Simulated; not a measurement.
Reaction (formal exchange of groups at the Si–N bond): `C=C[SiH](N)Cl` + `C=C` → `C=C[SiH](Cl)C=C` + NH₃

Calculated with an electronic-structure code (gas phase, PBE0-D4/def2-TZVP geometries, no zero-point term in ΔE). CCSD(T)/CBS is the MP2 limit (def2-TZVPP, def2-QZVPP) plus CCSD(T) − MP2 in def2-TZVPP, frozen cores. This one scheme is used for every species. DFT in def2-TZVPP. Each species was taken in one conformer, which may not be the lowest.

Problem. Is it downhill or uphill in electronic energy at CCSD(T)/CBS, and by how much? (Best estimate.)

Solution. The calculation gave: Uphill: ΔE = +0.60 eV.

Problem. What do these levels give: PBE0-D4, MP2/def2-TZVPP, SCS-MP2/def2-TZVPP, HF/def2-QZVPP, MP2/def2-QZVPP, HF/CBS(def2)? (Best estimate.)

Solution. Computed: PBE0-D4 0.58, MP2/def2-TZVPP 0.59, SCS-MP2/def2-TZVPP 0.61, HF/def2-QZVPP 0.73, MP2/def2-QZVPP 0.59, HF/CBS(def2) 0.73 eV.

Largest T1 diagnostic among the species: 0.011.

The D4 term adds −0.04 eV with B3LYP and −0.03 eV with PBE0; it sums over pairs of atoms, weighted by their polarisabilities, and B3LYP, whose exchange is more repulsive, gets the larger term. In def2-TZVPP, CCSD(T) changes the Hartree–Fock value by −0.13 eV (the triples alone add −0.02 eV) and MP2 changes it by −0.14 eV.

B3LYP here is the variant with VWN-RPA as its local correlation; programs differ in this.

Wall times of runs on species here (4 to 13 atoms): PBE0-D4/def2-TZVPP single point (4 runs), 0.46 to 3.5 s each on 2 to 4 threads, plus one NVIDIA H100 GPU for one of the runs; MP2/def2-QZVPP single point (2 runs), 4.4 to 25 s each on 2 to 4 threads, plus one NVIDIA H100 GPU for one of the runs. The processor was AMD EPYC 7R13 (where recorded). Some hosts and some GPUs were shared with other jobs. The program was a development build.
